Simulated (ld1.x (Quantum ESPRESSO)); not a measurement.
## Building the ultrasoft potential for einsteinium (Es) (LDA (PZ), non-relativistic).

* Element: einsteinium (Es)
* Generator: ld1.x (Quantum ESPRESSO) 7.5
* Type: ultrasoft
* Functional: LDA (PZ)
* Relativity: non-relativistic
* Frozen core: [Xe] 4f14 5d10 5f10
* Valence charge: 11
* Reference configuration: 6s2 6p6 6d1 7s2 7p0
* Partial waves: 6s (bound): rcut 2.20, rcutus 2.75 bohr; 7s (bound): rcut 2.20, rcutus 2.75 bohr; 6p (bound): rcut 2.40, rcutus 2.60 bohr; 7p (bound, empty): rcut 2.40, rcutus 2.60 bohr; 6d (bound): rcut 2.00, rcutus 2.40 bohr; 6d channel at 2.5 Ry: rcut 2.00, rcutus 2.40 bohr
* Local potential: all-electron potential smoothed inside 2.00 bohr (lloc = -1)
* Core correction: a·sin(br)/r model core inside 2.45 bohr
* Augmentation charge: PSQ, inside the norm-conserving radii

Results:

* Configuration tests: test run stopped at test 2 of 9 (negative rho)
* Lowest eigenvalue of the overlap operator: -0.03 (p channel); it is negative, so in a basis up to 400 Ry S is not positive definite and the file is unfit for use
* Density cutoff estimated by the generator: 105 Ry

The ghost test of this file was not conclusive. Its overlap operator is not positive definite in a basis up to 400 Ry (lowest eigenvalue p -0.03), so the file is unfit for use: the generalised eigenproblem breaks down once the basis is large enough, and its test numbers describe a broken file.

Generation and tests took about 1.8 s on one core of a shared server CPU.
